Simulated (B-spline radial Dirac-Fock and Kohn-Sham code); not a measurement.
Calculated with an atomic code on a B-spline grid, using multi-electron Dirac-Fock with separately optimised hole states, Breit and Lamb-shift corrections added in first order. Correlation energy is missing from these numbers.

Q: An atom or ion in its tabulated ground configuration has these computed binding energies (the last is its least bound level). Which is it?

| level | binding energy (eV) |
| --- | --- |
| 1s | 116974.7 |
| 2s | 23130.9 |
| 3p1/2 | 6528.6 |
| 4p1/2 | 2525.3 |
| 4p3/2 | 2274.6 |
| 4d3/2 | 2009.5 |
| 4f | 1624.4 |

A: U³⁷⁺: Z = 92 with 55 electrons, [Kr] 4d10 4f9. The hydrogen-like estimate √(E/Ry) = 92.7 for the K level lies 0.7 above Z (screening lowers it, relativity raises it); the outermost level, at 1624.4 eV, points to the charge.

Q: An atom or ion in its tabulated ground configuration has these computed binding energies (the last is its least bound level). Which is it?

```tsv
level	binding energy (eV)
L2	16625.7
L3	14331.9
M1	4905.8
M4	3590.0
M5	3481.3
N4	1296.0
N6,7	992.9
```

A: Bi²⁸⁺: Z = 83 with 55 electrons, [Kr] 4d10 4f9.

Q: An atom or ion in its tabulated ground configuration has these computed binding energies (the last is its least bound level). Which is it?

```csv
level,binding energy (eV)
K,78556.0
L3,11730.0
M3,2815.7
N1,894.0
N5,479.3
N7,230.9
"O4,5",142.5
```

A: Pt⁹⁺: Z = 78 with 69 electrons, [Xe] 4f14 5d1. The hydrogen-like estimate √(E/Ry) = 76.0 for the K level lies 2.0 below Z (screening lowers it, relativity raises it); the outermost level, at 142.5 eV, points to the charge.
